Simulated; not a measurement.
The numbers below are computed, except where a source is named.
All-electron atom: the einsteinium ion Es4+ in [Xe] 4f14 5d10 5f9 6p6 6f2 (not the ground configuration). Level of theory: scalar-relativistic Kohn-Sham, r2SCAN, spin-polarised, spherical densities, finite nucleus; open shells are filled with parallel spins first (spin-orbit coupling, left out, can overturn this in heavy ions); meta-GGA in the generalised Kohn-Sham scheme; Fermi nuclear charge, rms radius 5.85 fm (estimated from 0.836 A^(1/3) + 0.57 fm) (a radial shooting solver on a logarithmic mesh with Libxc functionals).

Local quantities along the radius. ELF = 1/(1 + alpha^2) is the electron localisation function; alpha = (tau - tau_W)/tau_unif compares the Pauli kinetic energy density with that of the uniform gas (summed over spins). tau is taken from the large components.

r (bohr)     ELF    alpha
0.0005062  1.000  0.01464
0.000594   1.000  0.01554
0.0006971  1.000  0.01663
0.0008115  1.000  0.01785
0.0009523  1.000  0.01940
0.001118   1.000  0.02129
0.001311   0.999  0.02363
0.001527   0.999  0.02640
0.001792   0.999  0.03008
0.002103   0.999  0.03485
0.002467   0.998  0.04113
0.002872   0.998  0.04911
0.003371   0.996  0.06060
0.003956   0.994  0.07685
0.004642   0.990   0.1005
0.005404   0.982   0.1337
0.006342   0.966   0.1869
0.007442   0.932   0.2705
0.008733   0.861   0.4025
0.01017    0.740   0.5934
0.01193    0.567   0.8736
0.014      0.414    1.189
0.01643    0.340    1.394
0.01928    0.357    1.342
0.02245    0.452    1.101
0.02634    0.594   0.8271
0.03091    0.705   0.6461
0.03628    0.748   0.5810
0.04223    0.714   0.6333
0.04956    0.588   0.8379
0.05816    0.419    1.177
0.06825    0.349    1.366
0.07945    0.429    1.154
0.09324    0.597   0.8208
0.1094     0.698   0.6585
0.1284     0.659   0.7186
0.1495     0.481    1.040
0.1754     0.320    1.457
0.2058     0.402    1.221
0.2416     0.619   0.7850
0.2812     0.715   0.6318
0.33       0.658   0.7210
0.3873     0.437    1.135
0.4545     0.285    1.586
0.5333     0.429    1.153
0.6209     0.632   0.7631
0.7286     0.649   0.7359
0.855      0.529   0.9440
1.003      0.401    1.223
1.168      0.375    1.291
1.371      0.426    1.161
1.609      0.436    1.137
1.888      0.293    1.553
2.198      0.103    2.956
2.579      0.045    4.611
3.026      0.051    4.310
3.552      0.058    4.041
4.135      0.046    4.544
4.852      0.025    6.293
5.694      0.008    10.95
6.682      0.002    24.79
7.779      0.000    70.98
9.128      0.000    298.7

On this mesh the ELF has minima near r = 0.016, 0.068, 0.18, 0.45, 1.2 bohr, which separate the shells, and maxima near 0.036 (0.75), 0.11 (0.70), 0.28 (0.71), 0.73 (0.65), 1.6 (0.44).

The calculation behind this needed 0.28 s (wall time) on one thread (processor not recorded).
